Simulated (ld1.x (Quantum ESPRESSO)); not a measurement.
**Building the ultrasoft potential for As (PBE, scalar-relativistic).**

* Element: As (Z = 33)
* Generator: ld1.x (Quantum ESPRESSO) 7.5
* Type: ultrasoft
* Functional: PBE
* Relativity: scalar-relativistic
* Frozen core: [Ar] 3d10
* Valence charge: 5
* Reference configuration: 4s1 4p4
* Partial waves: 4s (bound): rcut 1.05, rcutus 1.45 bohr; 4s channel at 0.95 Ry: rcut 1.05, rcutus 1.45 bohr; 4p (bound): rcut 1.30, rcutus 1.40 bohr; 4p channel at 0.25 Ry: rcut 1.30, rcutus 1.40 bohr; 4d channel at 0.35 Ry: rcut 0.90, rcutus 1.20 bohr
* Local potential: all-electron potential smoothed inside 1.10 bohr (lloc = -1)
* Core correction: Bessel-smoothed model core, default radius (core density twice the valence density)
* Augmentation charge: PSQ, radius 0.70 bohr

All-electron outer shells of the reference configuration (PBE, scalar-relativistic, ld1.x):

```tsv
shell	level (eV)	outermost node (bohr)	outermost maximum (bohr)
3p	-135.37	0.22	0.52
3d	-42.30	–	0.47
4s	-15.37	0.73	1.61
4p	-5.84	0.78	1.95
```

(1) Does this generation succeed?

Answers

(1) No. ld1.x (Quantum ESPRESSO) 7.5 stopped with "chargeps: negative rho": the spherical valence density built from the smooth waves and the augmentation charge turned negative at some radius.

Run time: the calculation behind this lasted 0.7 s of wall time on one thread (processor not recorded).
